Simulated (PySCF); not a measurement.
**Question.** Write Cartesian coordinates for `C#C/C=C\C=C/C#N` as optimised with GFN2-xTB.

**Answer.** 
```xyz
13
C7H5N angstrom
C     -2.292   -0.149    2.262
C     -1.779   -0.590    1.267
C     -1.197   -1.120    0.104
C     -0.112   -0.602   -0.504
C      0.579    0.561   -0.030
C      1.663    1.086   -0.632
C      2.233    0.545   -1.794
N      2.710    0.114   -2.746
H     -2.742    0.234    3.129
H     -1.682   -2.001   -0.297
H      0.273   -1.073   -1.398
H      0.188    1.029    0.864
H      2.155    1.966   -0.241
```

Orientation and origin are arbitrary. Atoms count from 1 in this order. Of the pairs four or more bonds apart, C7···H11 is among the closest relative to their van der Waals radii: 2.57 Å, 89 % of the sum of Bondi's values. The C–C distances run from 1.203 Å (C1≡C2, drawn triple) to 1.433 Å (C4–C5, drawn single), a spread of 0.230 Å. The 8 heavy atoms lie in one plane (0.001 Å rms).

Bonds between heavy atoms (Å): C1≡C2 1.203, C2–C3 1.404, C3=C4 1.347, C4–C5 1.433, C5=C6 1.347, C6–C7 1.403, C7≡N8 1.149.

Structure optimised with GFN2-xTB, isolated species.

Point group: Cs (tolerance 0.08 Å). Not checked by GFN2-xTB frequencies. The numbers are those of one conformer (C3–C4–C5–C6 180°).

These are computed values.

Time and hardware: the PBE0/pcSseg-1 NMR shielding run behind this (13 atoms in its input) needed 18 s on one thread of Arm Neoverse V1, with a peak memory of 0.73 GiB. The host was shared, so the time is rough.
